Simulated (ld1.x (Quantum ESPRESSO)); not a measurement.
## Bi (Z = 83): PAW pseudisation with PBEsol, non-relativistic reference atom.

- Element: bismuth (Bi)
- Generator: ld1.x (Quantum ESPRESSO) 7.5
- Type: PAW
- Functional: PBEsol
- Relativity: non-relativistic
- Frozen core: [Xe] 4f14
- Valence charge: 15
- Reference configuration: 5d10 6s1.75 6p3.25
- Partial waves: 6s (bound): rcut 1.75, rcutus 1.95 bohr; 6s channel at 2.25 Ry: rcut 1.75, rcutus 1.95 bohr; 6p (bound): rcut 1.95, rcutus 2.30 bohr; 6p channel at 0.25 Ry: rcut 1.95, rcutus 2.30 bohr; 5d (bound): rcut 1.55, rcutus 1.80 bohr; 5d channel at -1.65 Ry: rcut 1.55, rcutus 1.80 bohr
- Local potential: all-electron potential smoothed inside 1.35 bohr (lloc = -1)
- Core correction: a·sin(br)/r model core, default radius (ld1.x builds one for every PAW set, though the input has nlcc=.false.)
- Augmentation charge: PSQ, radius 1.60 bohr

All-electron outer shells of the reference configuration (PBEsol, non-relativistic, ld1.x):

```tsv
shell	level (eV)	outermost node (bohr)	outermost maximum (bohr)
5s	-125.74	0.49	0.86
5p	-89.84	0.50	0.90
5d	-31.18	0.51	1.03
6s	-11.57	1.10	2.10
6p	-4.89	1.19	2.54
```

(1) Does the generator finish with these settings?

Results:

(1) No. ld1.x (Quantum ESPRESSO) 7.5 stopped with "run_pseudo: Errors in PS-KS equation": the pseudo-atom solver did not find the valence states with the expected number of nodes, which is the usual sign of a ghost state. Before that it printed "Warning: n=1, l=0 expected 0 nodes, found 1".

The calculation behind this lasted 0.8 s of wall time on one thread (processor not recorded).
